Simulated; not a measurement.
Th33+, configuration [Kr] 4d10 4f11.

Method: scalar-relativistic Kohn-Sham, BLYP, spin-polarised, spherical densities, finite nucleus; open shells are filled with parallel spins first (spin-orbit coupling, left out, can overturn this in heavy ions); Fermi nuclear charge, rms radius 5.7848 fm; computed with a radial shooting solver on a logarithmic mesh with Libxc functionals.

Energy parts (hartree):
| part | energy |
|---|---|
| total | -25892.3386 |
| kinetic | 30223.1189 |
| electron-nucleus | -63024.3036 |
| Hartree | 7321.8271 |
| exchange-correlation | -412.9809 |

Orbitals (lengths in bohr, moments of r in powers of bohr):
orbital  occ.  eigenvalue (hartree)       <r^4>
1s up       1             -4079.319   2.201e-07
1s down     1             -4079.319   2.201e-07
2s up       1             -788.5165  0.00003043
2s down     1             -788.5112  0.00003043
2p up       3             -666.8161  0.00002708
2p down     3             -666.8114  0.00002708
3s up       1             -226.3391    0.001067
3s down     1             -226.1999    0.001065
3p up       3             -192.2941    0.001247
3p down     3             -192.1480    0.001245
3d up       5             -161.7698   0.0009559
3d down     5             -161.6568   0.0009534
4s up       1             -83.81187     0.02016
4s down     1             -83.60483     0.02021
4p up       3             -72.36328     0.02661
4p down     3             -72.16958     0.02668
4d up       5             -60.61779     0.03112
4d down     5             -60.42653     0.03125
4f up       7             -48.34027     0.02962
4f down     4             -48.12369     0.02988

The highest occupied level is 4f down at -1309.5 eV. The spin density at the nucleus is -45.01 e/bohr^3 (1s 0.12, 2s -9.44, 3s -85.18, 4s 49.48). For comparison, the ionisation energy in NIST's Atomic Spectra Database is 1310 eV (theoretical). In exact Kohn-Sham theory the highest level is minus the ionisation energy, but local and semilocal functionals leave it too shallow, through self-interaction and a potential that decays too fast; potentials with the right tail come closer.

Time and hardware: the calculation behind this took 0.23 s on one thread (processor not recorded).
